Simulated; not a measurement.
Species: neutral oganesson. Configuration: [Rn] 5f14 6d10 7s2 7p6 (a chosen configuration; the ground configuration is not known). All-electron calculation, scalar-relativistic Kohn-Sham, SOGGA, spin-polarised, spherical densities, finite nucleus; Fermi nuclear charge, rms radius 6.14 fm (estimated from 0.836 A^(1/3) + 0.57 fm). Program: a radial shooting solver on a logarithmic mesh with Libxc functionals.

Unscreened Slater integrals over Kohn-Sham orbitals (hartree). They are taken over the spin-up orbitals.

integral,value
"F0(7p,7p)",0.33589
"F2(7p,7p)",0.18192
"F0(7p,7s)",0.39004
"G1(7p,7s)",0.18234
"F0(7p,6d)",0.41228
"F2(7p,6d)",0.14030
"G1(7p,6d)",0.053312
"G3(7p,6d)",0.045003
"F0(7p,6p)",0.42414
"F2(7p,6p)",0.10620
"G0(7p,6p)",0.015559
"G2(7p,6p)",0.021982
"F0(7s,7s)",0.50229
"F0(7s,6d)",0.56621
"G2(7s,6d)",0.18517
"F0(7s,6p)",0.59946
"G1(7s,6p)",0.079957
"F0(6d,6d)",0.69294
"F2(6d,6d)",0.37444
"F4(6d,6d)",0.25518
"F0(6d,6p)",0.77166
"F2(6d,6p)",0.39463
"G1(6d,6p)",0.45379
"G3(6d,6p)",0.28909
"F0(6p,6p)",0.89795
"F2(6p,6p)",0.49322

Timing: the run behind this took 0.36 s on one thread (processor not recorded).
